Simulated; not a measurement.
The lead ion Pb2+, 80 electrons, occupied as [Hg].

All-electron calculation, Dirac Kohn-Sham, PBE, spin-unpolarised, spherical densities, finite nucleus; Fermi nuclear charge, rms radius 5.5012 fm. Program: a radial shooting solver on a logarithmic mesh with Libxc functionals.

Energy parts (eV):
| part | energy |
|---|---|
| total | -569313.72 |
| kinetic | 661997.08 |
| electron-nucleus | -1439020.80 |
| Hartree | 218314.40 |
| exchange-correlation | -10604.40 |

Orbitals (lengths in bohr, moments of r in powers of bohr; <r^-3> diverges for s and p1/2):
1s1/2: occ. 2; eigenvalue (eV) -87934.27; <r> 0.01606; <r^4> 3.540e-07
2s1/2: occ. 2; eigenvalue (eV) -15729.36; <r> 0.06692; <r^4> 0.00005073
2p1/2: occ. 2; eigenvalue (eV) -15112.84; <r> 0.05488; <r^4> 0.00002987
2p3/2: occ. 4; eigenvalue (eV) -12923.56; <r> 0.06380; <r^-3> 23390; <r^4> 0.00004820
3s1/2: occ. 2; eigenvalue (eV) -3788.214; <r> 0.1740; <r^4> 0.001831
3p1/2: occ. 2; eigenvalue (eV) -3508.393; <r> 0.1644; <r^4> 0.001585
3p3/2: occ. 4; eigenvalue (eV) -3019.943; <r> 0.1807; <r^-3> 5523; <r^4> 0.002253
3d3/2: occ. 4; eigenvalue (eV) -2557.449; <r> 0.1570; <r^-3> 969.3; <r^4> 0.001477
3d5/2: occ. 6; eigenvalue (eV) -2453.491; <r> 0.1619; <r^-3> 791.2; <r^4> 0.001640
4s1/2: occ. 2; eigenvalue (eV) -870.5637; <r> 0.3842; <r^4> 0.04011
4p1/2: occ. 2; eigenvalue (eV) -749.1485; <r> 0.3853; <r^4> 0.04229
4p3/2: occ. 4; eigenvalue (eV) -629.5894; <r> 0.4198; <r^-3> 1358; <r^4> 0.05919
4d3/2: occ. 4; eigenvalue (eV) -431.1993; <r> 0.4246; <r^-3> 216.3; <r^4> 0.06834
4d5/2: occ. 6; eigenvalue (eV) -408.8808; <r> 0.4356; <r^-3> 172.4; <r^4> 0.07552
4f5/2: occ. 6; eigenvalue (eV) -152.0976; <r> 0.4508; <r^-3> 37.88; <r^4> 0.1160
4f7/2: occ. 8; eigenvalue (eV) -147.0662; <r> 0.4571; <r^-3> 35.88; <r^4> 0.1226
5s1/2: occ. 2; eigenvalue (eV) -160.4131; <r> 0.8546; <r^4> 0.9646
5p1/2: occ. 2; eigenvalue (eV) -118.9647; <r> 0.9130; <r^4> 1.309
5p3/2: occ. 4; eigenvalue (eV) -96.6353; <r> 1.005; <r^-3> 249.5; <r^4> 1.934
5d3/2: occ. 4; eigenvalue (eV) -39.4119; <r> 1.267; <r^-3> 26.05; <r^4> 5.850
5d5/2: occ. 6; eigenvalue (eV) -36.7986; <r> 1.312; <r^-3> 20.16; <r^4> 6.789
6s1/2: occ. 2; eigenvalue (eV) -27.4189; <r> 2.178; <r^4> 42.19

The highest occupied level is 6s1/2 at -27.419 eV. For comparison, the ionisation energy in NIST's Atomic Spectra Database is 31.937 eV (measured). In exact Kohn-Sham theory the highest level is minus the ionisation energy, but local and semilocal functionals leave it too shallow, through self-interaction and a potential that decays too fast; potentials with the right tail come closer. Summed over all electrons, <r^2> = 45.85 bohr^2, which gives a Langevin (diamagnetic) susceptibility term of -36.3 x 10^-6 cm^3/mol. The density falls to 0.001 e/bohr^3 at r = 3.68 bohr.

The calculation behind this took 0.22 s of wall time on one thread (processor not recorded).
